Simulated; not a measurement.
Ionisation ladder of rutherfordium, from Rf I to Rf XIII. Each ion is in the ground configuration listed by NIST, and IE = E(next ion) - E(this ion). Calculated with a radial shooting solver on a logarithmic mesh with Libxc functionals: scalar-relativistic Kohn-Sham, BLYP, spin-polarised, spherical densities, finite nucleus; open shells are filled with parallel spins first (spin-orbit coupling, left out, can overturn this in heavy ions); Fermi nuclear charge, rms radius 5.95 fm (estimated from 0.836 A^(1/3) + 0.57 fm).

species      configuration  IE, Delta-SCF (eV)  -e(HOMO) (eV)     HOMO  <r> HOMO (bohr)  IE, NIST (eV)    kind  error (eV)
Rf I     [Rn] 5f14 6d2 7s2               5.758          2.296    6d up             2.81           6.02  theory      -0.262
Rf II    [Rn] 5f14 6d1 7s2              13.752          9.520    6d up             2.45          14.35  theory      -0.598
Rf III       [Rn] 5f14 7s2              24.000         20.310       7s             2.83          23.84  theory      +0.160
Rf IV        [Rn] 5f14 7s1              32.414         28.491    7s up             2.70          31.87  theory      +0.544
Rf V             [Rn] 5f14              65.376         56.034       5f            0.931             64  theory      +1.376
Rf VI            [Rn] 5f13              84.706         74.810  5f down            0.907             77  theory      +7.706
Rf VII           [Rn] 5f12              105.07         94.680  5f down            0.886            102  theory        +3.1
Rf VIII          [Rn] 5f11              126.37         115.53  5f down            0.867            119  theory        +7.4
Rf IX            [Rn] 5f10              148.53         137.28  5f down            0.850            146  theory        +2.4
Rf X              [Rn] 5f9              171.48         158.76  6p down             1.27            169  theory        +2.5
Rf XI             [Rn] 5f8              195.18         178.11  6p down             1.24            193  theory        +2.2
Rf XII            [Rn] 5f7              225.78         198.01  6p down             1.22            225  theory        +0.8
Rf XIII           [Rn] 5f6              251.32         218.96  6p down             1.20            244  theory        +7.3

Reference values: NIST Atomic Spectra Database (exp. = measured, semi-emp. = semi-empirical, theory = theoretical value adopted there). The ionisation energy per charge of the ion left behind rises most, in proportion, at Rf V ([Rn] 5f14), from 8.104 to 13.075 eV. Open shells are spherical and high-spin; term and fine-structure splittings are not resolved. Spin-orbit splitting is averaged out at the scalar-relativistic level.

Cost: 14 timed runs behind this needed 0.3 to 3.1 s of wall time each (median 0.34 s), on one thread (processor not recorded).
